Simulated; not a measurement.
Reactions of Cl$_{2}$F$_{2}$Si (`F[Si](F)(Cl)Cl`).

Isolated molecules relaxed with PBE0-D4/def2-TZVP; ΔE leaves out vibrations. CCSD(T)/CBS is the MP2 limit (def2-TZVPP, def2-QZVPP) plus CCSD(T) − MP2 in def2-TZVPP, frozen cores. This one scheme is used for every species. Double bonds are as drawn, so ΔE can hold a change between cis and trans. Functionals use def2-TZVPP. Elements past krypton have def2 core potentials. For Ge, I outer-core shells are correlated without core-valence functions, which leaves a few kJ/mol of doubt a bond. Scalar relativity is left out up to krypton. One conformer a species, not always the lowest.

| reaction | CCSD/CBS(def2) (eV) | ωB97X-V (eV) | CCSD(T)/CBS(def2) (eV) |
| --- | --- | --- | --- |
| `F[Si](F)(Cl)Cl` + `C/N=C(/O)C#N` → `N#C[Si](F)(F)Cl` + `C/N=C(/O)Cl` | 1.00 | 0.98 | 0.98 |
| `F[Si](F)(Cl)Cl` + `S[SiH2]Cl` → `F[Si](Cl)(Cl)S[SiH2]Cl` + H–F | 0.88 | 0.87 | 0.81 |
| `F[Si](F)(Cl)Cl` + `Cl[SiH2][O][GeH2][Cl]` → `F[Si](F)(Cl)O[SiH2]Cl` + `[Cl][GeH2][Cl]` | -0.62 | -0.58 | -0.59 |
| `F[Si](F)(Cl)Cl` + HI → `F[Si](F)(Cl)I` + HCl | 0.21 | 0.24 | 0.19 |
| `F[Si](F)(Cl)Cl` + `O[SiH2]SBF` → `O[SiH2]S[Si](F)(Cl)Cl` + `FBF` | -0.07 | -0.11 | -0.09 |
| `F[Si](F)(Cl)Cl` + H₂ → `F[SiH](F)Cl` + HCl | 0.70 | 0.74 | 0.74 |
| `F[Si](F)(Cl)Cl` + `F[SiH](Cl)[NH][GeH2][Cl]` → `F[Si](F)(Cl)[NH][GeH2][Cl]` + `F[SiH](Cl)Cl` | -0.08 | -0.08 | -0.08 |
| `F[Si](F)(Cl)Cl` + `[GeH3][SiH]1BO1` → `F[Si](Cl)(Cl)[GeH3]` + `F[SiH]1BO1` | 0.13 | 0.10 | 0.13 |

Largest T1 diagnostic: 0.015, for `F[SiH]1BO1`.

Wall-clock times of runs on species here (2 to 10 atoms): PBE0-D4/def2-TZVPP single point (24 runs), 0.05 to 10 s each on 2 to 4 threads, plus one NVIDIA H100 GPU for 5 of the runs; PBE0-D4/def2-TZVP vibrational analysis (17 runs), 0.15 s to 3.1 min each on 2 to 4 threads, plus one NVIDIA H100 GPU for 2 of the runs. They ran on various AMD EPYC, Arm Neoverse and Intel Xeon processors (where recorded). Some hosts and some GPUs were shared with other jobs. The program was a development build.
